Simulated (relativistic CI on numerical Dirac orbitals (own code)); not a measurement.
A reference radial Dirac CI calculation of Md2+ gave the lowest total energy -35700.95181 Ha in 13 SCF steps, from this input:

```
atom Md  Z=101  charge=2  electrons=99
nucleus A=258  rms_radius_fm=5.8921
hamiltonian dirac-coulomb  breit=on  qed=on  c_scale=1
orbitals kli  potential=per-configuration
slater_scale 1
correlation none
mixing on
grid step=0.0125 r_max=86.5
scf mixing=0.4 start=green max_iterations=150 tolerance=2e-08 node_fill=0.05
configurations
  [Rn] 5f13
end
```

One setting was then changed, and the output read:

```
SCF 1: [Rn] 5f13
 iter      energy (Ha)   residual   last orbital (Ha)
    1    -35728.666988   3.26e+00     -3.39175
    2    -35787.611025   1.18e+00     -1.92693
error: SCF of 1s2 2s2 2p6 3s2 3p6 3d10 4s2 4p6 4d10 4f14 5s2 5p6 5d10 5f13 6s2 6p6 did not converge
end: not converged
```

(1) Which setting was changed?
A. speed of light
B. QED terms
C. grid step
D. iteration limit

Answers

(1) D. The iteration limit 2. This setting is bad on purpose; its numbers may not be properties of the ion.
